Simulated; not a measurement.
Values are calculated unless marked as measured or tabulated.
The dubnium ion Db89+, 16 electrons, occupied as [Ne] 3s2 3p4. Level of theory: scalar-relativistic Kohn-Sham, SCAN, spin-polarised, spherical densities, finite nucleus; open shells are filled with parallel spins first (spin-orbit coupling, left out, can overturn this in heavy ions); meta-GGA in the generalised Kohn-Sham scheme; Fermi nuclear charge, rms radius 5.96 fm (estimated from 0.836 A^(1/3) + 0.57 fm) (a radial shooting solver on a logarithmic mesh with Libxc functionals).

Radial electron density D(r) = 4 pi r^2 rho(r):

r (bohr),D(r) (e/bohr),spin D(r)
0.0005925,25.11,0.000864
0.0006575,28.40,0.00113
0.0007295,32.07,0.00148
0.000816,36.47,0.00200
0.0009054,40.99,0.00266
0.001005,45.96,0.00356
0.001115,51.40,0.00478
0.001247,57.79,0.00660
0.001384,64.22,0.00892
0.001535,71.13,0.0121
0.001717,79.06,0.0168
0.001905,86.83,0.0229
0.002114,94.93,0.0311
0.002365,103.9,0.0433
0.002624,112.3,0.0588
0.002911,120.7,0.0799
0.00323,128.8,0.108
0.003613,137.0,0.150
0.004009,143.8,0.202
0.004449,149.6,0.272
0.004976,154.5,0.372
0.005521,157.4,0.496
0.006127,158.7,0.657
0.006853,158.1,0.884
0.007604,155.7,1.15
0.008437,151.9,1.49
0.009362,146.9,1.92
0.01047,141.1,2.48
0.01162,136.1,3.09
0.01289,132.2,3.81
0.01442,130.6,4.67
0.016,132.1,5.52
0.01775,137.1,6.37
0.01986,146.3,7.21
0.02204,157.6,7.79
0.02445,170.0,8.08
0.02713,181.5,7.97
0.03035,190.1,7.28
0.03367,192.0,6.11
0.03736,186.5,4.51
0.04179,171.9,2.57
0.04637,151.7,0.965
0.05145,128.0,0.0380
0.05755,102.9,0.339
0.06386,84.16,2.17
0.07085,72.22,5.50
0.07862,67.44,9.91
0.08794,67.93,14.9
0.09758,69.79,18.7
0.1083,69.17,20.6
0.1211,63.14,20.1
0.1344,52.58,17.4
0.1491,39.28,13.4
0.1668,25.11,8.82
0.1851,14.48,5.23
0.2053,7.260,2.69
0.2278,3.123,1.19
0.2548,1.045,0.408
0.2828,0.3124,0.125
0.3138,0.07642,0.0314
0.3509,0.01309,0.00551
0.3894,0.001971,0.000847

D(r) has 3 maxima, at r = 0.00628, 0.0329, 0.102 bohr, and minima at 0.0144, 0.0818 bohr, inside which lie 1.85, 10.56 electrons.

Timing: the run behind this took 0.12 s of wall time on one thread (processor not recorded).
